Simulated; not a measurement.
Reaction (formal exchange of groups at a P–Si bond): `NC[SiH2]P` + `NS` → `PS` + `NC[SiH2]N`

Isolated molecules relaxed with PBE0-D4/def2-TZVP; ΔE leaves out vibrations. CCSD(T)/CBS adds triple-zeta CCSD(T) − MP2 to the extrapolated MP2 energy (def2 sets, frozen cores). This one scheme is used for every species. DFT in def2-TZVPP. Each species was taken in one conformer, which may not be the lowest.

`NC[SiH2]P`:

```xyz
12

N    -1.886   -0.110   -0.199
C    -0.900    0.276    0.800
Si    0.762   -0.533    0.436
P     1.389    0.071   -1.651
H    -2.778    0.337   -0.029
H    -1.589    0.154   -1.130
H    -0.751    1.362    0.917
H    -1.221   -0.095    1.780
H     0.638   -2.014    0.442
H     1.752   -0.120    1.469
H     1.963    1.302   -1.237
H     2.621   -0.632   -1.597
```

`NS`:

Cartesian coordinates in Å:
```
N -0.069 0.518 0.248
S 0.293 -0.886 -0.644
H 0.762 0.898 0.678
H -0.510 1.215 -0.335
H -0.476 -1.744 0.053
```

`PS`:

Cartesian coordinates in Å:
```
P -0.186 -0.121 -0.770
S 0.485 -0.048 1.235
H -0.016 1.255 -1.072
H -1.572 0.031 -0.506
H 1.288 -1.116 1.113
```

`NC[SiH2]N`:

```xyz
12

N     0.134    1.116   -1.222
C    -0.603   -0.112   -0.916
Si   -0.373   -0.501    0.907
N     1.320   -0.661    1.152
H     0.119    1.316   -2.215
H    -0.289    1.909   -0.757
H    -0.152   -0.937   -1.477
H    -1.670   -0.089   -1.186
H    -1.051   -1.768    1.297
H    -1.029    0.599    1.688
H     1.896    0.014    0.671
H     1.698   -0.887    2.057
```

| level | ΔE (kcal/mol) |
| --- | --- |
| PBE0-D4 | -30.5 |
| SCS-MP2/def2-TZVPP | -34.1 |

Problem. What does CCSD(T)/CBS give? (Best estimate.)

Solution. The calculation gave: -33.0 kcal/mol. The listed levels differ from it by 2.5, -1.1 kcal/mol.

Largest T1 diagnostic among the species: 0.012.

From PBE to PBE0 (25 % exact exchange), in def2-TZVPP and without D4, ΔE moves by −1.3 kcal/mol. In def2-TZVPP, CCSD(T) changes the Hartree–Fock value by +3.0 kcal/mol (the triples alone add +0.5 kcal/mol) and MP2 changes it by +1.2 kcal/mol.

CCSD(T)/CBS has its own doubt, a few kJ/mol and more with outer-core shells, so smaller differences from it don't rank the levels.

Wall times of runs on species here (5 to 12 atoms): PBE0-D4/def2-TZVPP single point (4 runs), 0.65 to 2.4 s each on 2 to 4 threads; PBE0-D4/def2-TZVP relaxation (4 runs), 5.5 to 22 s each on 2 to 4 threads; PBE0-D4/def2-TZVP vibrational analysis (2 runs), 9 to 20 s each on 2 threads; CCSD(T)/def2-TZVPP single point (4 runs), 2.4 to 88 s each on 2 to 4 threads. They ran on various AMD EPYC and Arm Neoverse processors. The hosts were shared, and the program was a development build.
